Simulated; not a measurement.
A set of 12 reactions (group exchange), with CCSD(T)/CBS values in kJ/mol:

| reaction | ΔE |
| --- | --- |
| `C[As](C)[SiH3]` + BH₃ → `B[As](C)[SiH3]` + CH₄ | -83.3 |
| `C[N](C)[Hf]([F])([Cl])[Cl]` + `C[Si](C)(C)C` → `C[N](C)[Hf]([Cl])([Cl])[CH2][Si](C)(C)C` + H–F | 187.3 |
| `OB/C=N/CS` + `[SiH2]1SS1` → `OB[SiH]1SS1` + `C=NCS` | 21.0 |
| `ClBB[SeH]` + `N[SiH2][SiH3]` → `N[SiH2][SiH2][SeH]` + `BBCl` | 29.4 |
| `C#C[BH][ZnH]` + CH₄ → `C[BH][ZnH]` + `C#C` | 68.6 |
| `[AlH2][O][SiH2][AlH2]` + `C=CF` → `C=C(F)[SiH2][O][AlH2]` + `[AlH3]` | -31.5 |
| `O=COCF` + `CCN` → `NCCC=O` + `OCF` | 35.5 |
| `C[SiH2]C(C)=S` + `CBC` → `C[SiH2]B(C)C` + `CC=S` | 24.1 |
| `CN(C)B(O)Br` + `CC` → `CCB(O)Br` + `CNC` | 123.5 |
| `B[SiH2][B](O)[AlH2]` + `N[SiH2]F` → `B[SiH2][SiH](N)F` + `O[BH][AlH2]` | -18.6 |
| `F[Si](F)(F)[SeH]` + `ClBCl` → `ClB(Cl)[SeH]` + `F[SiH](F)F` | -10.3 |
| `[OH][GeH2][S]S` + SiH₄ → `[OH][GeH2][SiH3]` + `SS` | 48.9 |

Gas-phase electronic energies from the program, PBE0-D4/def2-TZVP geometries. CCSD(T)/CBS adds triple-zeta CCSD(T) − MP2 to the extrapolated MP2 energy (def2 sets, frozen cores). This one scheme is used for every species. DFT in def2-TZVPP. B3LYP here is the variant with VWN-RPA as its local correlation; programs differ in this. Elements past krypton have def2 core potentials. For As, Br, Ge, Hf, Se outer-core shells are correlated without core-valence functions, which leaves a few kJ/mol of doubt a bond. Scalar relativity is left out up to krypton. Each species was taken in one conformer, which may not be the lowest. Close contacts that the SMILES don't draw, and that count in the energies: H···B 1.36 Å in `B[As](C)[SiH3]`; Al···F 2.08 Å in `C=C(F)[SiH2][O][AlH2]`.

Problem. Give the mean, mean absolute and largest difference (level minus CCSD(T)/CBS, kJ/mol) for: PBE0-D4, ωB97M-V, PBE, r2SCAN, B3LYP, HF/def2-TZVPP, MP2/def2-TZVPP, SCS-MP2/def2-TZVPP, CCSD/def2-TZVPP, CCSD(T)/def2-TZVPP, HF/def2-QZVPP, MP2/def2-QZVPP, SCS-MP2/def2-QZVPP, HF/CBS(def2). (Best estimate.)

Solution. Computed: 
| level | mean | mean absolute | largest |
| --- | --- | --- | --- |
| PBE0-D4 | 0.6 | 7.2 | -20.4 |
| ωB97M-V | 1.7 | 3.4 | 14.9 |
| PBE | 3.0 | 13.8 | -31.7 |
| r2SCAN | 4.3 | 9.0 | 28.9 |
| B3LYP | 7.2 | 9.1 | 46.5 |
| HF/def2-TZVPP | 11.1 | 17.7 | 75.3 |
| MP2/def2-TZVPP | 0.7 | 4.5 | 8.9 |
| SCS-MP2/def2-TZVPP | 2.7 | 5.1 | 15.5 |
| CCSD/def2-TZVPP | 2.0 | 4.0 | 16.2 |
| CCSD(T)/def2-TZVPP | 1.4 | 2.0 | 6.1 |
| HF/def2-QZVPP | 11.1 | 17.9 | 76.2 |
| MP2/def2-QZVPP | 0.0 | 4.3 | 8.2 |
| SCS-MP2/def2-QZVPP | 2.0 | 4.7 | 13.4 |
| HF/CBS(def2) | 11.2 | 17.9 | 76.4 |

The largest T1 diagnostic in the set is 0.020, for `B[SiH2][B](O)[AlH2]` (customary mark 0.02).

CCSD(T)/CBS is a level of theory with its own doubt, and the functionals carry their triple-zeta basis error, so these figures describe this set and don't rank the functionals.

Wall times of runs on species here (2 to 28 atoms): PBE0-D4/def2-TZVPP single point (47 runs), 0.15 to 7.5 s each on 2 to 11 threads, plus one NVIDIA H100 GPU for 4 of the runs; wB97M-V/def2-TZVPP single point (47 runs), 0.55 to 19 s each on 2 to 11 threads, plus one NVIDIA H100 GPU for 4 of the runs; PBE0-D4/def2-TZVP relaxation (47 runs), 0.76 to 95 s each on 2 to 11 threads, plus one NVIDIA H100 GPU for 5 of the runs; PBE0-D4/def2-TZVP vibrational analysis (36 runs), 1.2 s to 4.3 min each on 2 to 4 threads, plus one NVIDIA H100 GPU for one of the runs. They ran on various AMD EPYC, Arm Neoverse and Intel Xeon processors (where recorded). Some hosts and some GPUs were shared, so the times are rough. The program was a development build.
